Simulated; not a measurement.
AlCl2(NCO) (AlCNCl₂O), relaxed as a singlet with RKS PBE-D4/def2-SVP, starting from the GFN2-xTB geometry. Force threshold 0.02 eV/Å.

Start:

```xyz
6

Al   -0.324    0.798   -0.825
Cl    0.012    2.730   -0.361
Cl   -1.153    0.051   -2.503
N     0.174   -0.407    0.407
C     0.492   -1.202    1.240
O     0.799   -1.970    2.043
```

```csv
step,energy (eV),largest force component (eV/Å),SCF passes
1,-36189.3074,2.638,16
2,-36189.5034,0.437,20
3,-36189.5098,0.136,19
4,-36189.5105,0.052,21
5,-36189.5105,0.004,14
```

Force components are those of the run's own axes.

End:

```xyz
6

Al   -0.3103    0.7605   -0.7853
Cl   -0.0119    2.7998   -0.4334
Cl   -1.1776    0.1158   -2.5751
N     0.1716   -0.4210    0.4332
C     0.5031   -1.2331    1.2726
O     0.8252   -2.0222    2.0880
```

By distances, no bond broke or formed. The bond that changes most is Al1–Cl2, from 2.01 to 2.09 Å (atoms count from 1).

No frequencies were taken in this run, so the end may be a saddle point.

Run time 7 s (4 threads of Intel Xeon on a shared host).
